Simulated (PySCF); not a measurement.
## Vertical excitation energies

C₅H₄Cl₂F₂.
Atom-mapped SMILES: `[F:1][CH:2]([F:3])[C@H:4]([Cl:5])[C:6]#[C:7][CH2:8][Cl:9]` (hydrogens: H10 on C2; H11 on C4; H12, H13 on C8)

Computed, not measured: TDDFT wB97X-D/def2-SVPD, vertical, gas phase, core orbitals frozen in the response in PySCF. The structure is a single GFN2-xTB conformer in the gas phase; no vibrational or solvent corrections. Torsions of this conformer, `[F:1][CH:2]([F:3])[C@H:4]([Cl:5])[C:6]#[C:7][CH2:8][Cl:9]`: F1–C2–C4–Cl5 -65°.

List the vertical singlet excitations with oscillator strengths and describe the spectrum.

```json
{"state": "S1", "E (eV)": "5.88", "E (hartree)": "0.2160", "f": "0.0007", "main configurations (H = HOMO, L = LUMO)": "H→L (47%), H-1→L (22%), H→L+1 (18%)"}
{"state": "S2", "E (eV)": "6.11", "E (hartree)": "0.2245", "f": "0.0065", "main configurations (H = HOMO, L = LUMO)": "H-1→L (51%), H→L+1 (23%)"}
{"state": "S3", "E (eV)": "6.23", "E (hartree)": "0.2290", "f": "0.0050", "main configurations (H = HOMO, L = LUMO)": "H-1→L+1 (45%), H→L+1 (26%), H→L (13%)"}
{"state": "S4", "E (eV)": "6.76", "E (hartree)": "0.2485", "f": "0.077", "main configurations (H = HOMO, L = LUMO)": "H-2→L (16%), H-1→L+1 (13%), H-3→L+1 (12%)"}
{"state": "S5", "E (eV)": "6.82", "E (hartree)": "0.2506", "f": "0.012", "main configurations (H = HOMO, L = LUMO)": "H-2→L+1 (45%), H-2→L (25%), H-5→L (9%)"}
{"state": "S6", "E (eV)": "6.91", "E (hartree)": "0.2538", "f": "0.0013", "main configurations (H = HOMO, L = LUMO)": "H-4→L (35%), H-3→L (22%), H-4→L+1 (20%)"}
{"state": "S7", "E (eV)": "6.97", "E (hartree)": "0.2562", "f": "0.0028", "main configurations (H = HOMO, L = LUMO)": "H-5→L (21%), H-4→L (19%), H-5→L+1 (18%)"}
{"state": "S8", "E (eV)": "7.65", "E (hartree)": "0.2811", "f": "0.427", "main configurations (H = HOMO, L = LUMO)": "H-1→L+1 (15%), H→L (14%), H-5→L (13%)"}
```

Triplets, Tamm–Dancoff:

```tsv
state	E (eV)	λ (nm)	main configurations (H = HOMO, L = LUMO)
T1	5.02	246.9	H→L (29%), H-1→L (20%), H-1→L+1 (17%)
T2	5.41	229.3	H→L (37%), H-1→L (22%), H-1→L+1 (20%)
T3	5.53	224.2	H→L+1 (45%), H-1→L (15%), H→L (10%)
```

The lowest singlet lies at 5.88 eV (211 nm, ultraviolet) and is very weak; its leading configuration is HOMO→LUMO (47%). The most intense listed level is S8 at 7.65 eV (162 nm, f = 0.427), 1.77 eV above S1. It is the last of those listed, so stronger ones may follow. Löwdin shares by element: HOMO carbon 58% or more, chlorine 25% (atoms not listed hold the other 17%); LUMO carbon 43% or more, chlorine 23% or more (atoms not listed hold the other 34%). Of the 8 states listed, 3 reach f = 0.01 and none stays under 0.0005. The listed states span 1.77 eV, and the widest gap between neighbours is 0.68 eV (S7 to S8). Orbital energies (eV): HOMO-3 -11.15, HOMO-2 -11.04, HOMO-1 -10.35, HOMO -10.30, LUMO 0.67, LUMO+1 0.92, LUMO+2 2.04. Singlets were solved by full linear response, triplets in the Tamm–Dancoff approximation.

Timing: the TDDFT wB97X-D/def2-SVPD run behind this (13 atoms in its input) needed 53 s (wall time) on one thread (processor not recorded).
